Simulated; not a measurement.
The neptunium ion Np+, 92 electrons, occupied as [Rn] 5f4 6d1 7s1. Method: scalar-relativistic Kohn-Sham, exchange-only LDA, spin-polarised, spherical densities, point nucleus; open shells are filled with parallel spins first (spin-orbit coupling, left out, can overturn this in heavy ions); computed with a radial shooting solver on a logarithmic mesh with Libxc functionals.

X-ray form factor f0, the Fourier transform of the density (f0(0) = 92):

sin(theta)/lambda (1/angstrom),f0 (electrons)
0.05,90.615
0.1,87.111
0.15,82.665
0.2,78.037
0.25,73.556
0.3,69.366
0.4,62.044
0.5,55.966
0.6,50.781
0.8,42.330
1,35.877
1.25,29.666
1.5,24.725
2,17.905

Timing: the run behind this took 0.42 s (wall time) on one thread (processor not recorded).
